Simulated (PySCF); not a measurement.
This PySCF input asks for the NMR shieldings of `[SiH3]N([SiH3])[CH2][GeH3]`, CH₁₁GeNSi₂; the geometry comes from GFN2-xTB.

```python
import basis_set_exchange as bse
import numpy as np
from pyscf import gto, dft
from pyscf.prop import nmr

atoms = """
Si   -1.037250   -1.739638    0.026174
N    -0.743726   -0.046660   -0.212616
Si   -1.424226    1.212837    0.767022
C     0.411909    0.303736   -1.002490
Ge    2.165131    0.307681   -0.070190
H    -2.403122   -1.847366    0.523225
H    -0.869961   -2.368833   -1.288152
H    -0.083814   -2.334915    0.974456
H    -2.744669    0.742665    1.164215
H    -0.593666    1.507057    1.944661
H    -1.492942    2.402232   -0.088294
H     0.497716   -0.386434   -1.848690
H     0.272148    1.304222   -1.426756
H     3.254807    0.677288   -1.034243
H     2.544813   -1.020735    0.508065
H     2.239253    1.295807    1.052200
"""
names = dict.fromkeys(["Si", "N", "C", "Ge", "H"], "pcSseg-1")
basis = {el: gto.basis.parse(bse.get_basis(n, elements=[el], fmt="nwchem")) for el, n in names.items()}
mol = gto.M(atom=atoms, basis=basis, charge=0, verbose=0)
mf = dft.RKS(mol, xc="PBE0")
mf.grids.level = 2
mf.grids.alignment = dft.numint.BLKSIZE   # the property module wants whole blocks of grid points
mf.conv_tol = 1e-9
mf.kernel()

calc = nmr.RKS(mf)   # GIAO
C = mf.mo_coeff
Co = C[:, mf.mo_occ > 0]
resp = mf.gen_response(singlet=True, hermi=2)
def vind(x):   # induced exchange potential for any number of trial vectors
    d = np.einsum("pi,xij,qj->xpq", C, 2 * x.reshape(-1, C.shape[1], Co.shape[1]), Co, optimize=True)
    return np.einsum("xpq,pi,qj->xij", resp(d - d.transpose(0, 2, 1)), C, Co, optimize=True).ravel()
mo1, _ = nmr.rhf.solve_mo1(calc, with_cphf=vind)
sigma = calc.kernel(mo1)
for i, s in enumerate(sigma):   # ppm
    w = np.linalg.eigvalsh((s + s.T) / 2)
    print("%2d %-2s iso %8.1f  s11 %8.1f  s22 %8.1f  s33 %8.1f" % (i, mol.atom_pure_symbol(i), w.mean(), *w))
```

Question: Give the expected output.

Answer: 
```
 0 Si iso    393.3  s11    335.9  s22    366.6  s33    477.5
 1 N  iso    264.1  s11    255.2  s22    255.4  s33    281.7
 2 Si iso    393.3  s11    335.7  s22    366.8  s33    477.5
 3 C  iso    148.2  s11    118.2  s22    133.3  s33    193.0
 4 Ge iso   1619.6  s11   1564.8  s22   1595.1  s33   1698.8
 5 H  iso     27.0  s11     23.1  s22     25.7  s33     32.2
 6 H  iso     27.1  s11     24.0  s22     24.9  s33     32.3
 7 H  iso     26.8  s11     22.8  s22     25.7  s33     31.9
 8 H  iso     27.0  s11     23.1  s22     25.7  s33     32.3
 9 H  iso     26.8  s11     22.8  s22     25.7  s33     31.9
10 H  iso     27.1  s11     24.0  s22     24.9  s33     32.3
11 H  iso     28.3  s11     22.5  s22     28.9  s33     33.7
12 H  iso     28.3  s11     22.5  s22     28.8  s33     33.7
13 H  iso     28.5  s11     22.0  s22     22.6  s33     40.8
14 H  iso     28.0  s11     20.9  s22     23.8  s33     39.2
15 H  iso     28.0  s11     20.9  s22     23.8  s33     39.2
```

These numbers come from an equivalent density-fitted implementation of the same equations, which agrees with the script to about 0.01 ppm for H and up to a few tenths of a ppm for heavy atoms, so last digits may differ.

Relativistic effects, spin–orbit coupling among them, are left out; they matter for Ge and for the light atoms bonded to it.

Size and cost of the density-fitted run: 178 basis functions, 49 s wall time on 1 thread of an Arm Neoverse N1, shared host; peak memory 0.96 GiB.
